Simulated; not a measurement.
All-electron atom: the protactinium ion Pa+ in [Rn] 5f2 7s2.

Method: Dirac Kohn-Sham, PBE, spin-unpolarised, spherical densities, point nucleus; open shells fill j = l - 1/2 first; computed with a radial shooting solver on a logarithmic mesh with Libxc functionals.

Energy parts (hartree):
part                       energy
total                 -27301.8387
kinetic                33309.9874
electron-nucleus      -70324.3053
Hartree                10181.4063
exchange-correlation    -468.9271

Orbitals (lengths in bohr, moments of r in powers of bohr; <r^-3> diverges for s and p1/2; r(max) is where P^2 peaks):
orbital  occ.  eigenvalue (hartree)    r(max)  <r^-3>
1s1/2       2             -4145.353  0.008271       -
2s1/2       2             -771.1259   0.04933       -
2p1/2       2             -743.1141   0.03532       -
2p3/2       4             -609.8022   0.04413   33950
3s1/2       2             -194.0716    0.1392       -
3p1/2       2             -181.3890    0.1290       -
3p3/2       4             -150.7613    0.1465    8381
3d3/2       4             -130.6820    0.1128    1489
3d5/2       6             -124.4361    0.1174    1153
4s1/2       2             -49.25742    0.3101       -
4p1/2       2             -43.57120    0.3062       -
4p3/2       4             -35.63243    0.3404    2195
4d3/2       4             -26.57686    0.3284   364.8
4d5/2       6             -25.11341    0.3383   275.1
4f5/2       6             -13.22516    0.2888   67.23
4f7/2       8             -12.84796    0.2931   63.01
5s1/2       2             -11.03297    0.6473       -
5p1/2       2              -8.85143    0.6672       -
5p3/2       4              -7.00591    0.7391   508.2
5d3/2       4              -3.82431    0.8028   68.97
5d5/2       6              -3.55254    0.8266   51.29
5f5/2       2              -0.35490     1.104   4.996
5f7/2       0              -0.32862     1.127   4.530
6s1/2       2              -1.93250     1.386       -
6p1/2       2              -1.30872     1.517       -
6p3/2       4              -1.00589     1.708   80.42
7s1/2       2              -0.35715     3.378       -

The highest occupied level is 5f5/2 at -9.657 eV. Summed over all electrons, <r^2> = 85.32 bohr^2, which gives a Langevin (diamagnetic) susceptibility term of -67.6 x 10^-6 cm^3/mol.

The calculation behind this took 0.27 s (wall time) on one thread (processor not recorded).
